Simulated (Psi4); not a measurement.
Input for Psi4:
```
memory 2 GB

molecule mol {
-1 1
  C    -0.003359   -0.713136    0.730145
  C     0.058079    0.679917    0.791595
  C    -0.058679   -0.807129   -0.661348
  C     0.003381    0.717752   -0.734871
  H    -0.006971   -1.479675    1.514966
  H    -0.487048    1.361164    1.458534
  H     0.486429   -1.492445   -1.324122
  H     0.893770    1.137841   -1.231763
  H    -0.882716    1.208692   -1.170736
}

set basis sto-3g
set reference rhf

energy('ccsd(t)')
print_variables()
```

Question: Predict the nuclear repulsion energy from CCSD(T)/STO-3G in Psi4 1.11.

Answer: 106.2474 Eh

Question: What number of basis functions does CCSD(T)/STO-3G give?

Answer: 25

Question: Give the total energy at the level CCSD(T)/STO-3G.

Answer: -152.476974 Ha

Question: What coupled-cluster correlation energy (without the perturbative part) does CCSD(T)/STO-3G give?

Answer: -0.2745 Eh

Question: Estimate the MP2 correlation energy that CCSD(T)/STO-3G returns for this input.

Answer: -0.2248 Eh

A gas-phase anion may not be bound at this level; its values then depend on the basis.
